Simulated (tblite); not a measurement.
C₃H₁₂O₂Si₃.
Geometry (GFN2-xTB, Å), atoms numbered from 1 in this order:
```xyz
20
C3H12O2Si3 angstrom
C     -2.7185   -0.3012    1.1721
C     -1.7377   -1.1719    1.0153
O     -0.5388   -0.9322    0.4595
Si     0.0785    0.4092   -0.2769
O      0.1870    1.6616    0.7704
Si    -1.2334    1.2828   -1.9520
C      1.8023   -0.2469   -0.7381
Si     2.8378   -0.9274    0.6991
H     -3.6422   -0.5921    1.6352
H     -2.6236    0.7189    0.8453
H     -1.8254   -2.2010    1.3475
H      0.6448    1.5833    1.6050
H     -0.4548    1.5532   -3.1678
H     -1.8913    2.5451   -1.5952
H     -2.3175    0.3717   -2.3472
H      1.7028   -1.0230   -1.4952
H      2.3479    0.5677   -1.2143
H      3.0059    0.1102    1.7291
H      2.2044   -2.0982    1.3046
H      4.1666   -1.2990    0.2005
```

Computed with GFN2-xTB (tblite): harmonic, unscaled wavenumbers at the GFN2-xTB geometry, gas phase. This tight-binding method is rough: wavenumbers can miss measured ones by several per cent, in bad cases by 10 to 20. Modes of hydrogen on silicon can be 10 to 20 % off. One conformer, not necessarily the lowest.

Harmonic wavenumbers (cm⁻¹): 25.4, 46.7, 69.9, 75.9, 80.4, 97.2, 117.1, 144.4, 172.5, 191.0, 242.9, 260.0, 309.2, 453.9, 461.6, 464.8, 490.8, 529.4, 543.9, 661.6, 670.6, 688.2, 721.3, 781.8, 785.6, 790.2, 792.7, 798.9, 810.4, 812.2, 820.9, 831.2, 871.1, 990.2, 991.3, 1028.0, 1148.2, 1187.4, 1298.2, 1388.7, 1463.7, 1701.2, 2188.2, 2202.2, 2211.9, 2224.8, 2230.9, 2272.5, 2979.5, 2995.8, 3020.8, 3125.1, 3163.9, 3625.5.

A = 1478, B = 805.2, C = 624.0 MHz; mass 164.015 u (most abundant isotopes); point group C1, symmetry number 1.

Question: Zero-point energy?

Answer: Half the sum of the wavenumbers: 29526 cm⁻¹ = 353.21 kJ/mol.

Question: Give the ideal-gas entropy at 500 K and 1 bar in the rigid-rotor, harmonic-oscillator model (classical rotation).

Answer: Translation 183.21, rotation 133.85, vibration 323.33: S = 640.4 J/(mol K).

Question: And Cp and H(500 K) − H(0)?

Answer: Cp = 293.06 J/(mol K), of which vibrations give 259.80 (their classical limit is 54 R = 449.0); H(500 K) − H(0) = 92.37 kJ/mol without the zero-point energy, 75.75 from vibrations.

Question: What must be added to the electronic energy to get the Gibbs energy at 500 K and 1 bar?

Answer: ZPE + [H(500 K) − H(0)] − T·S = 353.21 + 92.37 − 320.19 = 125.39 kJ/mol.

Question: How do the functions run with temperature in this model?

Answer: 
```csv
T (K),S (J/(mol K)),Cp (J/(mol K)),H − H(0) (kJ/mol),G − H(0) (kJ/mol),ln q(vib)
50,272.8,79.0,2.67,-10.96,1.45
100,338.6,112.0,7.52,-26.34,3.99
298.15,508.4,217.2,40.21,-111.39,12.87
373.15,560.9,250.2,57.77,-151.51,15.87
750,770.7,349.1,173.22,-404.83,29.17
1000,876.5,385.3,265.32,-611.15,36.60
```

q(vib) and H(0) count from the zero-point level.

Hindered rotation and anharmonicity are outside this model. Other conformers, if any are populated, would add a mixing term that is left out. The structure is chiral; the term R ln 2 for an equal mix with its mirror image is left out.

The GFN2-xTB harmonic vibrations run behind this (20 atoms in its input) took 1 s (wall time) on one thread of Arm Neoverse V1. The host was shared with other jobs, which can slow a run.
